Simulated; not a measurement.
Q: All-electron atom: the mendelevium ion Md3.25+ in [Xe] 4f14 5d10 5f(up 6.5, down 6.5) 6p6 6s(up 0.75, down 0) (fractional occupations, a model configuration). Calculated with a radial shooting solver on a logarithmic mesh with Libxc functionals: scalar-relativistic Kohn-Sham, r2SCAN, spin-polarised, spherical densities, finite nucleus; meta-GGA in the generalised Kohn-Sham scheme; Fermi nuclear charge, rms radius 5.89 fm (estimated from 0.836 A^(1/3) + 0.57 fm). Some entries of the table are withheld. Estimate them.

orbital,occ.,eigenvalue (hartree),<1/r> (bohr^-1),<r> (bohr)
1s up,1,-5380.069,146.7,0.01181
1s down,1,-5380.066,146.7,0.01181
2s up,1,-1046.365,34.68,0.04949
2s down,1,-1046.363,34.68,0.04949
2p up,3,-837.2045,27.27,0.04751
2p down,3,-837.2030,27.27,0.04751
3s up,1,-273.3000,12.66,0.1280
3s down,1,-273.2985,12.66,0.1280
3p up,3,-216.2935,10.61,0.1345
3p down,3,-216.2920,10.61,0.1345
3d up,5,-173.7053,9.710,0.1231
3d down,5,-173.7036,9.710,0.1231
4s up,1,-74.43568,5.542,0.2747
4s down,1,-74.43181,5.542,0.2747
4p up,3,-55.84351,4.747,0.2999
4p down,3,-55.83936,4.747,0.2999
4d up,5,-39.52993,4.276,0.3100
4d down,5,-39.52531,4.276,0.3100
4f up,7,-23.16263,3.931,0.2996
4f down,7,-23.15840,3.932,0.2996
5s up,1,-18.12214,2.555,0.5582
5s down,1,-18.11514,2.555,0.5582
5p up,3,-12.18571,2.167,0.6334
5p down,3,-12.17919,2.168,0.6331
5d up,5,-6.56789,1.825,0.7301
5d down,5,-6.55677,1.827,0.7290
6s up,0.75,-3.56219,1.091,1.220
6s down,0,-3.51846,1.090,1.221
6p up,3,(1),0.8523,1.513
6p down,3,(2),0.8459,1.522
5f up,6.5,(3),(4),1.032
5f down,6.5,(5),(6),1.032

A: 
(1) 6p up eigenvalue (hartree): -2.14874
(2) 6p down eigenvalue (hartree): -2.11797
(3) 5f up eigenvalue (hartree): -1.44532
(4) 5f up <1/r> (bohr^-1): 1.282
(5) 5f down eigenvalue (hartree): -1.42600
(6) 5f down <1/r> (bohr^-1): 1.284

Timing: the calculation behind this took 0.42 s on one thread (processor not recorded).
